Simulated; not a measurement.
The structure below was handed to an optimiser as a first guess. Cl4HSi2 (intended: SMILES Cl[Si](Cl)[SiH](Cl)Cl), reference geometry (rough xTB geometry).

```xyz
7

Cl     2.1403    -1.7689    -0.5016
Si     1.3058    -0.1757     0.4553
Cl     2.4169     1.4441    -0.0816
Si    -0.9339     0.0598    -0.0709
Cl    -1.8984    -1.4549     0.8614
Cl    -1.5280     1.8084     0.7604
H     -1.5028     0.0872    -1.4230
```
Charge 0, spin multiplicity 2.

Where does a relaxation with B3LYP (VWN5)/def2-TZVP, unrestricted take it?

After 11 energy evaluations the energy has fallen by 13.00 kJ/mol and the intended bonds are there. The end point (Cs): minimum.

Final geometry:
```xyz
7

Cl     2.0533    -1.8704    -0.4171
Si     1.3603    -0.1429     0.4964
Cl     2.3639     1.4859    -0.3025
Si    -0.9536     0.0884    -0.0033
Cl    -1.9340    -1.5432     0.7780
Cl    -1.6229     1.8154     0.8928
H     -1.2672     0.1668    -1.4442
```

At the end point <S²> = 0.75. Bonds are judged by distance (1.2 times the sum of covalent radii, 1.32 for bridging hydrogen, 1.5 where pieces are held stiffly; atoms across a flat four-ring of two O, N, S or halogen bridges, and doubly bridged s-block atoms, are not joined).
